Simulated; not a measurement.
The fermium ion Fm2+, configuration [Hg] 5f12 6p5 6d1 (not the ground configuration). Method: scalar-relativistic Kohn-Sham, BLYP, spin-polarised, spherical densities, finite nucleus; open shells are filled with parallel spins first (spin-orbit coupling, left out, can overturn this in heavy ions); Fermi nuclear charge, rms radius 5.89 fm (estimated from 0.836 A^(1/3) + 0.57 fm); computed with a radial shooting solver on a logarithmic mesh with Libxc functionals.

Normalised radial functions P(r) = r R(r), r in bohr:

```
   r/bohr * 6p up (the largest magnitude, 0.884, reaches the edge; | marks zero)
0.0009396                             *
 0.001273                             *
  0.00174                             *
 0.002377                             *
 0.003247                             |*
 0.004436                             |*
 0.006011                             |*
 0.008213                             | *
  0.01122                             |  *
  0.01533                             |   *
  0.02094                             |    *
  0.02838                             |    *
  0.03877                             |   *
  0.05297                             *
  0.07236                        *    |
  0.09807                      *      |
    0.134                          *  |
    0.183                             |     *
   0.2501                             |         *
   0.3416                             *
    0.463                *            |
   0.6325                  *          |
   0.8641                             |        *
     1.18                             |                         *
    1.613                             |                          *
    2.186                             |                *
    2.986                             |     *
    4.079                             |*
    5.573                             *
    7.613                             *
```

6p up: eigenvalue -42.650 eV, 4 radial nodes at r = 0.0532, 0.151, 0.342, 0.760 bohr, <r> = 1.58 bohr, 90 % of the charge inside 2.28 bohr.

Time and hardware: the run behind this needed 0.38 s of wall time on one thread (processor not recorded).
